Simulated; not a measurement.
Results of a calculation; reference values are marked as such.
Question: The mean radii <r> (bohr) of the occupied orbitals of an atom or ion are listed with their occupations. Code: a radial shooting solver on a logarithmic mesh with Libxc functionals. Model: scalar-relativistic Kohn-Sham, BLYP, spin-polarised, spherical densities, finite nucleus; Fermi nuclear charge, rms radius of each element as measured or else 0.836 A^(1/3) + 0.57 fm.

| orbital | occ. | <r> |
|---|---|---|
| 1s up | 1 | 0.01239 |
| 1s down | 1 | 0.01239 |
| 2s up | 1 | 0.05185 |
| 2s down | 1 | 0.05184 |
| 2p up | 3 | 0.04916 |
| 2p down | 3 | 0.04915 |
| 3s up | 1 | 0.1313 |
| 3s down | 1 | 0.1313 |
| 3p up | 3 | 0.1356 |
| 3p down | 3 | 0.1356 |
| 3d up | 5 | 0.1228 |
| 3d down | 4 | 0.1228 |

Name the element and its charge. Open shells, if any, are filled with parallel spins first.

Answer: Z = 98, californium, charge +71: Cf71+ in [Ar] 3d9. The 1s radius gives Z: for a bare nucleus <r> = (2 gamma + 1)/(2Z) with gamma = sqrt(1 - (Z/c)^2), 0.01223 bohr for Z = 98, and screening makes it slightly larger (0.01239 here). The occupations add up to 27, and the charge is Z minus that.

The run behind this took 0.13 s of wall time on one thread (processor not recorded).
